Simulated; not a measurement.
def2 core potentials replace the inner electrons of Sn.

Cartesian coordinates (Å):
```xyz
54

Sn     2.9485     0.0244    -0.6205
Sn     1.3179     2.8483    -0.2012
Sn    -1.9449     2.8352    -0.6233
Sn    -3.5629     0.0088    -0.1494
Sn    -1.9222    -2.8128    -0.5721
Sn     1.3400    -2.8018    -0.1640
O      2.2843     1.3672     0.8982
O     -0.4496     2.9337     0.8996
O     -2.7400     1.5973     0.9175
O     -2.7210    -1.5510     0.9451
O     -0.4205    -2.8738     0.9504
O      2.2805    -1.2930     0.9165
Sn     1.6834     0.0551     2.5056
Sn    -1.2846     1.7495     2.4969
Sn    -1.2614    -1.6577     2.5232
O     -0.2931     0.0440     1.6889
O      0.6158     1.6575     3.4961
O     -2.1986     0.0458     3.4597
O      0.6308    -1.5260     3.5638
O      2.1217     1.5857    -1.7257
O     -0.1773     2.9051    -1.7240
O     -2.8986     1.3229    -1.6967
O     -2.8891    -1.3294    -1.6736
O     -0.1582    -2.8925    -1.6784
O      2.1371    -1.5601    -1.7067
Sn     0.6585     1.7018    -3.3009
Sn    -2.2914    -0.0145    -3.2692
Sn     0.6704    -1.7086    -3.2766
O     -0.3153    -0.0014    -2.4684
O     -1.2641     1.5963    -4.2709
O     -1.2522    -1.6314    -4.2486
O      1.5339    -0.0081    -4.2818
H      4.6522     0.0285    -0.7644
H      2.1643     4.3288    -0.0863
H     -2.8011     4.3061    -0.7762
H     -5.2649     0.0002    -0.0008
H     -2.7671    -4.2933    -0.6932
H      2.1943    -4.2755    -0.0215
H     -2.0064     2.9893     3.4397
H     -1.9645    -2.8924     3.4868
H      0.9985     2.2960     4.1280
H     -2.6898     0.0468     4.3038
H      1.0831    -2.2958     3.9608
H      1.3616     2.9292    -4.2729
H     -3.7185    -0.0275    -4.2226
H      1.3797    -2.9488    -4.2277
H     -1.6231     2.2012    -4.9482
H     -1.6107    -2.2559    -4.9081
H      2.2496    -0.0108    -4.9460
C      3.4617     0.0705     3.6900
C      3.4453    -0.3027     4.9792
H      4.3817     0.4146     3.1874
H      2.5298    -0.6412     5.4940
H      4.3666    -0.2838     5.5883
```
Charge +2, spin multiplicity 1.

### Question
What is the computed HOMO, vertical electron affinity (Delta-SCF) and HOMO–LUMO gap (PBE0-D3(BJ)/def2-SVP // PBE-D3(BJ)/def2-SVP)?

### Answer

```json
{
  "HOMO": "-12.86 eV",
  "vertical electron affinity (Delta-SCF)": "6.43 eV",
  "HOMO–LUMO gap": "5.40 eV"
}
```
